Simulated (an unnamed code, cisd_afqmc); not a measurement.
Species: CHO₂, charge 0, doublet.
wB97X-D3(BJ)/def2-SVP geometry:
```
C
O 1 1.1758
O 1 1.2948 2 142.67
H 3 1.2365 1 62.76 2 -180.00
```
Charge 0, spin multiplicity 2.

Total energies in cc-pVTZ, 17 correlated electrons, 3 frozen orbitals. Open shells are spin-unrestricted; no spin-orbit coupling. Correlated methods leave the cores frozen. No relativity. AFQMC/CISD: phaseless, guided by CISD from CCSD amplitudes; bars are statistical, one sigma. Outlying blocks are dropped, and bars are widened where a walk drifts. Over all cases where full CI ran beside it in this data, AFQMC minus full CI had a median of +0.1 mEh and passed +0.4 mEh in a tenth of the cases. The UHF reference of CHO2 (saddle point or complex, doublet) is spin-contaminated (<S^2> up to 0.04 over the pure value in the sets run).

```json
[
 {"method": "HF", "program": "unnamed code", "energy (Eh)": "-188.12606", "minus AFQMC/CISD (mEh)": "651.1 ± 0.4"},
 {"method": "MP2", "program": "unnamed code", "energy (Eh)": "-188.74428", "minus AFQMC/CISD (mEh)": "32.9 ± 0.4"},
 {"method": "CCSD", "program": "unnamed code", "energy (Eh)": "-188.74519", "minus AFQMC/CISD (mEh)": "32.0 ± 0.4"},
 {"method": "CCSD(T)", "program": "unnamed code", "energy (Eh)": "-188.77549", "minus AFQMC/CISD (mEh)": "1.7 ± 0.4"},
 {"method": "AFQMC/CISD", "program": "cisd_afqmc", "energy (Eh)": "-188.7772 ± 0.0004", "minus AFQMC/CISD (mEh)": "0.0"}
]
```

The unnamed code is an electronic-structure program.
